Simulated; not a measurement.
Reaction (formal exchange of groups at the Si–O bond): `O=CO[SiH2][SiH3]` + `CBO` → `CB(O)[SiH2][SiH3]` + `O=CO`

Calculated with an electronic-structure code (gas phase, PBE0-D4/def2-TZVP geometries, no zero-point term in ΔE). CBS: MP2 limit from def2 TZ/QZ plus the TZ coupled-cluster correction, frozen cores. This one scheme is used for every species. Functionals use def2-TZVPP. Each species was taken in one conformer, which may not be the lowest.

```tsv
level	ΔE (kJ/mol)
r2SCAN-D4	85.8
PBE0-D4	76.2
```

(1) What does CCSD(T)/CBS give? (Estimate.)

Largest T1 diagnostic among the species: 0.016.

Answers

(1) The program gave: +94.0 kJ/mol. The listed levels differ from it by -8.2, -17.8 kJ/mol.

In def2-TZVPP, CCSD(T) changes the Hartree–Fock value by −23.3 kJ/mol (the triples alone add −2.9 kJ/mol) and MP2 changes it by −17.4 kJ/mol. From PBE to PBE0 (25 % exact exchange), in def2-TZVPP and without D4, ΔE moves by +6.9 kJ/mol.

CCSD(T)/CBS has its own doubt, a few kJ/mol and more with outer-core shells, so smaller differences from it don't rank the levels.

Wall-clock times of runs on species here (5 to 14 atoms): PBE0-D4/def2-TZVPP single point (4 runs), 1.2 to 3.3 s each; CCSD(T)/def2-TZVPP single point (4 runs), 11 s to 7.2 min each. They ran on 2 to 4 threads of various AMD EPYC, Arm Neoverse and Intel Xeon processors (where recorded). Some hosts were shared, and the program was a development build.
